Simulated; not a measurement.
Removal energies from the protactinium ion Pa+, [Rn] 5f2 6d1 7s1, by Delta-SCF beside the eigenvalue of the level emptied. Calculated with a radial shooting solver on a logarithmic mesh with Libxc functionals: scalar-relativistic Kohn-Sham, r2SCAN, spin-polarised, spherical densities, finite nucleus; meta-GGA in the generalised Kohn-Sham scheme; Fermi nuclear charge, rms radius of each element as measured or else 0.836 A^(1/3) + 0.57 fm. Open shells are filled with parallel spins first.

| removed from | final configuration | Delta-SCF (eV) | -eigenvalue (eV) |
|---|---|---|---|
| 6d | [Rn] 5f2 7s1 | 11.726 | 8.330 |
| 7s | [Rn] 5f2 6d1 | 12.118 | 9.789 |
| 5f | [Rn] 5f1 6d1 7s1 | 14.111 | 8.548 |
| 6p | [Hg] 5f2 6p5 6d1 7s1 | 32.607 | 28.113 |

 A further rearrangement lowers the ion to [Rn] 5f3, 11.677 eV above the parent.

Timing: 6 timed runs behind this needed 0.32 to 0.43 s of wall time each (median 0.35 s), on one thread (processor not recorded).
